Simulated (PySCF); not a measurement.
B(H)2(Me)(OH2) (CH7BO), SMILES BC.O (of its parts, which are bonded in the computed structure), neutral, multiplicity 1. The structure is a stationary point at PBE0-D3(BJ)/def2-TZVP.

These are PBE0-D3(BJ)/def2-TZVP (PySCF 2.14.0) values and carry that method's errors.

Harmonic wavenumbers (cm⁻¹): 122, 206, 282, 430, 595, 659, 678, 815, 953, 994, 1058, 1155, 1221, 1328, 1462, 1469, 1626, 2452, 2516, 3017, 3080, 3101, 3796, 3895. Rotational constants (GHz): 27.11, 7.557, 6.562; symmetry number 1.

Problem. Work out the zero-point energy and the ideal-gas rigid-rotor harmonic-oscillator thermochemistry at 298.15 K and 1 atm.

Solution. ZPE = ½ Σ hcν = ½ × 36913 cm⁻¹ = 220.79 kJ/mol. H − E(el) = 237.60 kJ/mol. Entropy in J/(mol K): translation 156.46, rotation 96.21, vibration 38.90, total 291.58. G − E(el) = 150.67 kJ/mol. Cp = 84.46 J/(mol K). Modes under 150 cm⁻¹ make the vibrational entropy uncertain.
